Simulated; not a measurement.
The mendelevium ion Md29+, 72 electrons, occupied as [Xe] 4f14 5d4 (the NIST ground configuration).

Method: non-relativistic Kohn-Sham, PBE, spin-polarised, spherical densities, point nucleus; open shells are filled with parallel spins first (spin-orbit coupling, left out, can overturn this in heavy ions); relativity is left out, which matters for an element this heavy; computed with a radial shooting solver on a logarithmic mesh with Libxc functionals.

Energy parts (eV):
part                       energy
total                  -862306.87
kinetic                 862184.30
electron-nucleus      -1985724.62
Hartree                 274126.83
exchange-correlation    -12893.38

Orbitals (lengths in bohr, moments of r in powers of bohr; r(90%) holds 90 % of the orbital's charge):
orbital,occ.,eigenvalue (eV),r(90%),<r^4>
1s up,1,-122769.3,0.0266,2.249e-07
1s down,1,-122769.2,0.0266,2.249e-07
2s up,1,-22375.79,0.0955,0.00003463
2s down,1,-22374.08,0.0955,0.00003464
2p up,3,-21742.41,0.0846,0.00002135
2p down,3,-21741.07,0.0846,0.00002135
3s up,1,-6408.560,0.224,0.001077
3s down,1,-6407.780,0.224,0.001076
3p up,3,-6093.152,0.216,0.0009243
3p down,3,-6092.412,0.216,0.0009240
3d up,5,-5504.861,0.193,0.0005771
3d down,5,-5503.728,0.193,0.0005771
4s up,1,-2264.084,0.456,0.01890
4s down,1,-2262.975,0.456,0.01885
4p up,3,-2113.337,0.457,0.01894
4p down,3,-2112.116,0.457,0.01888
4d up,5,-1831.545,0.456,0.01844
4d down,5,-1830.039,0.456,0.01837
4f up,7,-1438.784,0.441,0.01575
4f down,7,-1437.277,0.441,0.01565
5s up,1,-1049.124,0.843,0.2263
5s down,1,-1041.836,0.844,0.2265
5p up,3,-982.5106,0.863,0.2465
5p down,3,-975.2202,0.863,0.2470
5d up,4,-861.3686,0.904,0.2925
5d down,0,-854.1439,0.905,0.2940

The highest occupied level is 5d up at -861.37 eV. For comparison, the ionisation energy in NIST's Atomic Spectra Database is 885 eV (theoretical). In exact Kohn-Sham theory the highest level is minus the ionisation energy, but local and semilocal functionals leave it too shallow, through self-interaction and a potential that decays too fast; potentials with the right tail come closer. Spin moment in Bohr magnetons: 4. Summed over all electrons, <r^2> = 9.018 bohr^2, which gives a Langevin (diamagnetic) susceptibility term of -7.14 x 10^-6 cm^3/mol. Virial ratio -V/T = 2.00014. The electron density at the nucleus is 7.461e+05 e/bohr^3.

The calculation behind this took 0.22 s (wall time) on one thread (processor not recorded).
